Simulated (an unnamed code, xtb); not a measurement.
Relative energy of two structures of CHF2LiO2

Structure X is a singlet given by its coordinates and structure Y is a singlet given by its coordinates. Both are isolated molecules in the gas phase, relaxed with B3LYP/6-31G*.

X (Å):

```xyz
7

C    -1.6652   -0.1465    0.2872
F     0.4389    1.2991    1.2239
F     2.2317    0.5908    0.0947
Li    0.9668   -0.3689    0.8799
O    -0.8756   -1.0209    0.3761
O    -2.4886    0.6617    0.1782
H     1.4503    1.2393    0.5904
```

Close contacts (Å): C1–O5 1.18, C1–O6 1.16, F2–Li4 1.78, F3–Li4 1.77, Li4–O5 2.02, F3–H7 1.13, Li4–H7 1.70.

Y (Å):

```yaml
atoms:
  - { symbol: C, position_ang: [0.9010, 1.5032, -0.4680] }
  - { symbol: F, position_ang: [1.1290, 1.2604, -1.7569] }
  - { symbol: F, position_ang: [-0.2077, 2.3164, 2.0985] }
  - { symbol: Li, position_ang: [1.2923, 1.5616, 2.1032] }
  - { symbol: O, position_ang: [-0.2123, 2.0850, -0.2541] }
  - { symbol: O, position_ang: [1.7600, 1.1520, 0.3502] }
  - { symbol: H, position_ang: [-0.3233, 2.2517, 0.8617] }
```

Close contacts (Å): C1–F2 1.33, C1–Li4 2.60, C1–O5 1.27, C1–O6 1.24, F3–Li4 1.68, Li4–O6 1.86, Li4–H7 2.15, O5–H7 1.13.

Estimate which is lower in electronic energy at CCSD(T)/def2-SVP + ΔMP2/def2-TZVPP, and by roughly how much.

The CCSD(T)/def2-SVP + ΔMP2/def2-TZVPP calculation puts structure X lower, by 4.3 kcal/mol.

Level by level:

| level | geometry | E(Y) − E(X) (kcal/mol) | departure from the last row (kcal/mol) | job, with rough time for the two |
| --- | --- | --- | --- | --- |
| B3LYP/6-31G* | B3LYP/6-31G* | +1.9 | −2.4 | optimisation, 3.2 min |
| HF/def2-SVP | B3LYP/6-31G* | −0.3 | −4.6 | part of the CCSD(T) run |
| MP2/def2-SVP | B3LYP/6-31G* | +9.4 | +5.1 | part of the CCSD(T) run |
| CCSD(T)/def2-SVP | B3LYP/6-31G* | +6.6 | +2.3 | single point |
| CCSD(T)/def2-SVP + ΔMP2/def2-TZVPP | B3LYP/6-31G* | +4.3 |  | single point, 34 s |

HF/def2-SVP finds them nearly level. The largest departure from CCSD(T)/def2-SVP + ΔMP2/def2-TZVPP is that of MP2/def2-SVP, 5.1 kcal/mol. Levels run at GFN2-xTB geometries aren't shown. The last row adds to CCSD(T) the change of the MP2 difference between the two basis sets, here −2.3 kcal/mol.

With harmonic frequencies from B3LYP/6-31G* (ideal gas, rigid rotor, one conformer each, 298.15 K, 1 atm): on the last row, ΔE + ΔZPE = +5.8 kcal/mol. A mode under 50 cm⁻¹ makes harmonic enthalpies and free energies unreliable, so none is given.

The correlated steps freeze 5 core orbitals; the last core shell of Li is correlated, in a basis made for valence electrons. Codes used: unnamed code; the last row on 1 thread of AMD EPYC (Zen 3) on a shared host.

Time and hardware: 14 timed runs behind this (inputs of 7 atoms) took 0.32 s to 2.5 min of wall time each (median 5.9 s), on one thread of AMD EPYC (Zen 3). The machines were shared with other jobs. The unnamed code was a development build.
